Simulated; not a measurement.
All-electron atom: Os+ in [Xe] 4f14 5d6 6s1. Method: Dirac Kohn-Sham, PBE, spin-unpolarised, spherical densities, finite nucleus; open shells are shared between the two j in proportion to 2j + 1; Fermi nuclear charge, rms radius 5.4126 fm; computed with a radial shooting solver on a logarithmic mesh with Libxc functionals.

Spin-orbit splittings of the eigenvalues, e(l+1/2) - e(l-1/2), with zeta = 2 splitting/(2l+1) and mean radii in bohr:

shell  occ.  splitting (eV)  zeta (eV)  <r> j=l-1/2  <r> j=l+1/2
2p        6            1531       1021      0.06130      0.06950
3p        6           333.9      222.6       0.1835       0.1986
3d       10           72.33      28.93       0.1734       0.1781
4p        6           78.42      52.28       0.4357       0.4693
4d       10           14.53      5.811       0.4825       0.4938
4f       14           2.805     0.8015       0.5525       0.5607
5p        6           12.22      8.144        1.100        1.201
5d        6           1.091     0.4364        1.717        1.784
6p        0          0.9325     0.6217        3.495        3.824

Time and hardware: the calculation behind this took 0.16 s of wall time on one thread (processor not recorded).
